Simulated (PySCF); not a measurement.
This PySCF input asks for the NMR shieldings of `CN(C)BO[Si](C)(C)C`, C5H16BNOSi; the geometry comes from PBE0-D3(BJ)/def2-SVP.

```python
import basis_set_exchange as bse
import numpy as np
from pyscf import gto, dft
from pyscf.prop import nmr

atoms = """
C     2.705188   -1.196072    0.071616
N     2.342097    0.193804   -0.027640
C     3.448811    1.101914   -0.160399
B     1.004343    0.630451    0.004209
O    -0.010417   -0.273411    0.134765
Si   -1.684929   -0.146693    0.208389
C    -2.363273   -0.474285   -1.506349
C    -2.182334    1.558472    0.805704
C    -2.251827   -1.461030    1.412581
H     3.261467   -1.532554   -0.823039
H     3.351670   -1.382122    0.949419
H     1.798911   -1.806694    0.169863
H     4.045660    0.886981   -1.066727
H     4.135567    1.036667    0.704441
H     3.082326    2.135014   -0.228986
H     0.786577    1.824109   -0.084548
H    -3.464860   -0.456138   -1.508706
H    -2.009910    0.286707   -2.219833
H    -2.038077   -1.460230   -1.873446
H    -1.747040    1.773963    1.794110
H    -3.278136    1.631278    0.894646
H    -1.845599    2.342533    0.110301
H    -1.925933   -2.460089    1.083608
H    -1.830272   -1.280850    2.413904
H    -3.349691   -1.473234    1.501758
"""
names = dict.fromkeys(["C", "N", "B", "O", "Si", "H"], "pcSseg-1")
basis = {el: gto.basis.parse(bse.get_basis(n, elements=[el], fmt="nwchem")) for el, n in names.items()}
mol = gto.M(atom=atoms, basis=basis, charge=0, verbose=0)
mf = dft.RKS(mol, xc="PBE0")
mf.grids.level = 2
mf.grids.alignment = dft.numint.BLKSIZE   # the property module wants whole blocks of grid points
mf.conv_tol = 1e-9
mf.kernel()

calc = nmr.RKS(mf)   # GIAO
C = mf.mo_coeff
Co = C[:, mf.mo_occ > 0]
resp = mf.gen_response(singlet=True, hermi=2)
def vind(x):   # induced exchange potential for any number of trial vectors
    d = np.einsum("pi,xij,qj->xpq", C, 2 * x.reshape(-1, C.shape[1], Co.shape[1]), Co, optimize=True)
    return np.einsum("xpq,pi,qj->xij", resp(d - d.transpose(0, 2, 1)), C, Co, optimize=True).ravel()
mo1, _ = nmr.rhf.solve_mo1(calc, with_cphf=vind)
sigma = calc.kernel(mo1)
for i, s in enumerate(sigma):   # ppm
    print("%2d %-2s %9.2f" % (i, mol.atom_pure_symbol(i), np.trace(s) / 3))
```

Problem. What are the results?

Solution. 
```
 0 C     149.67
 1 N     166.44
 2 C     143.79
 3 B      76.29
 4 O     191.02
 5 Si    330.66
 6 C     182.50
 7 C     184.54
 8 C     182.91
 9 H      29.18
10 H      29.19
11 H      27.36
12 H      28.84
13 H      28.84
14 H      28.14
15 H      27.02
16 H      31.41
17 H      31.12
18 H      30.97
19 H      31.13
20 H      31.41
21 H      30.75
22 H      30.89
23 H      31.03
24 H      31.44
```

These numbers come from an equivalent density-fitted implementation of the same equations, which agrees with the script to about 0.01 ppm for H and up to a few tenths of a ppm for heavy atoms, so last digits may differ.

Size and cost of the density-fitted run: 240 basis functions, 100 s wall time on 1 thread of an Arm Neoverse N1, shared host; peak memory 1.2 GiB.
